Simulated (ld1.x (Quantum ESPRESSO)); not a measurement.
# Configuration tests for mendelevium (TM)

mendelevium, norm-conserving Troullier–Martins (Kleinman–Bylander form), made with ld1.x (Quantum ESPRESSO) 7.5 (PBE, scalar-relativistic). Core [Xe] 4f14 5d10, reference 5f13 6s2 6p6 6d0 7s2 7p0. Waves: 6p (bound): rc 2.10 bohr; 6d (bound, empty): rc 2.45 bohr; 5f (bound): rc 0.90 bohr; 6s (bound): rc 1.20 bohr. Local part: the s channel. Core correction: a·sin(br)/r model core, default radius (core density twice the valence density).

Occupied shells without a wave of their own: 7s. They enter only through the test configuration that unscreens the potential, and ld1.x also counts them in the model core charge.

Energies are relative to the spin-unpolarised reference configuration 5f13 6s2 6p6 6d0 7s2 7p0; without spin polarisation the order of configurations can differ from experiment.

ld1.x takes every shell without a wave as core, so the model core holds the 7s electrons as well and exchange and correlation see them twice. This cancels in the reference configuration, but the file is broken for other ones, and its errors say nothing about a proper core correction.

| valence configuration | charge | ΔE all-electron (eV) | error AE − PS (meV) |
| --- | --- | --- | --- |
| 5f13 6s2 6p6 6d0 7s1 7p0 | +1 | 6.809 | -195 |
| 5f13 6s2 6p6 6d0 7s0 7p0 | +2 | 19.594 | -661 |
| 5f12 6s2 6p6 6d0 7s0 7p0 | +3 | 47.549 | -849 |
| 5f13 6s2 6p5 6d0 7s2 7p0 | +1 | 30.441 | -100 |
| 5f12 6s2 6p6 6d1 7s1 7p0 | +1 | 14.779 | -127 |
| 5f13 6s2 6p6 6d1 7s1 7p0 | 0 | 3.702 | -74 |
| 5f13 6s2 6p6 6d0.5 7s1.5 7p0 | 0 | 1.852 | -34 |

Levels in the configuration 5f13 6s2 6p6 6d0 7s0 7p0:

```json
{"level": "5f", "all-electron (eV)": "-20.321", "pseudo (eV)": "-20.556"}
{"level": "6s", "all-electron (eV)": "-77.051", "pseudo (eV)": "-77.285"}
{"level": "6p", "all-electron (eV)": "-40.202", "pseudo (eV)": "-40.432"}
```

Timing: the run behind this needed 2.1 s of wall time on one thread (processor not recorded).
